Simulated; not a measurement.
`COCCO` + `[AsH3]` → `OCC[AsH2]` + CH₃OH  (substitution at a C–O bond)

Gas-phase electronic energies from the program, PBE0-D4/def2-TZVP geometries. CBS: MP2 limit from def2 TZ/QZ plus the TZ coupled-cluster correction, frozen cores. This one scheme is used for every species. DFT in def2-TZVPP. For As outer-core shells are correlated without core-valence functions, which leaves a few kJ/mol of doubt a bond. Scalar relativity is left out up to krypton. Each species was taken in one conformer, which may not be the lowest.

`COCCO`:

```xyz
13

C    -1.420    1.171    0.675
O    -0.248    0.404    0.686
C    -0.134   -0.440   -0.434
C     1.218   -1.101   -0.364
O     2.261   -0.157   -0.402
H    -1.415    1.795    1.568
H    -2.316    0.535    0.691
H    -1.469    1.816   -0.213
H    -0.217    0.149   -1.360
H    -0.933   -1.197   -0.434
H     1.348   -1.762   -1.224
H     1.272   -1.714    0.546
H     2.055    0.503    0.268
```

`[AsH3]`:

```xyz
4

As    0.255    0.488   -0.318
H    -0.619    0.646    0.917
H    -0.707   -0.516   -0.936
H     1.071   -0.618    0.336
```

`OCC[AsH2]`:

Cartesian coordinates in Å:
```
O -0.704 -0.289 -1.431
C -0.614 0.611 -0.347
C -0.278 -0.165 0.903
As 1.487 -1.059 0.944
H -0.858 0.211 -2.235
H -1.573 1.131 -0.201
H 0.156 1.374 -0.528
H -1.028 -0.942 1.071
H -0.304 0.501 1.769
H 2.276 0.186 0.547
H 1.441 -1.559 -0.490
```

CH₃OH:

Z-matrix (Å, degrees):
```
C
O 1 1.409
H 1 1.097 2 112.4
H 1 1.090 2 107.0 3 -118.5
H 1 1.097 2 112.4 3 123.0
H 2 0.959 1 108.5 3 -61.6
```

CCSD(T)/CBS gives -29.3 kJ/mol.

Question: Another level gave -20.3 kJ/mol. Which?
A. MP2/def2-TZVPP
B. HF/def2-TZVPP
C. r2SCAN-D4/def2-TZVPP
D. CCSD(T)/def2-TZVPP

Answer: C. r2SCAN-D4 -20.3, CCSD(T)/def2-TZVPP -26.0, MP2/def2-TZVPP -34.5, HF/def2-TZVPP -13.0 kJ/mol.

Largest T1 diagnostic among the species: 0.011.

The D4 term adds −3.5 kJ/mol with B3LYP and −1.7 kJ/mol with PBE0; it sums over pairs of atoms, weighted by their polarisabilities, and B3LYP, whose exchange is more repulsive, gets the larger term. In def2-TZVPP, CCSD(T) changes the Hartree–Fock value by −12.9 kJ/mol (the triples alone add −0.9 kJ/mol) and MP2 changes it by −21.5 kJ/mol.

B3LYP here is the variant with VWN-RPA as its local correlation; programs differ in this.

CCSD(T)/CBS has its own doubt, a few kJ/mol and more with outer-core shells, so smaller differences from it don't rank the levels.

Wall-clock times of runs on species here (4 to 13 atoms): PBE0-D4/def2-TZVPP single point (4 runs), 0.35 to 4.1 s each on 2 to 4 threads; r2SCAN-D4/def2-TZVPP single point (4 runs), 0.65 to 6.5 s each on 2 to 4 threads; CCSD(T)/def2-TZVPP single point (4 runs), 0.95 s to 3 min each on 2 to 4 threads, plus one NVIDIA H100 GPU for one of the runs; PBE0-D4/def2-TZVP relaxation (4 runs), 1.4 to 40 s each on 2 to 4 threads, plus one NVIDIA H100 GPU for one of the runs; PBE0-D4/def2-TZVP vibrational analysis (3 runs), 4.7 s to 3 min each on 2 to 4 threads. The processor was AMD EPYC 7R13 (where recorded). Some hosts and some GPUs were shared with other jobs. The program was a development build.
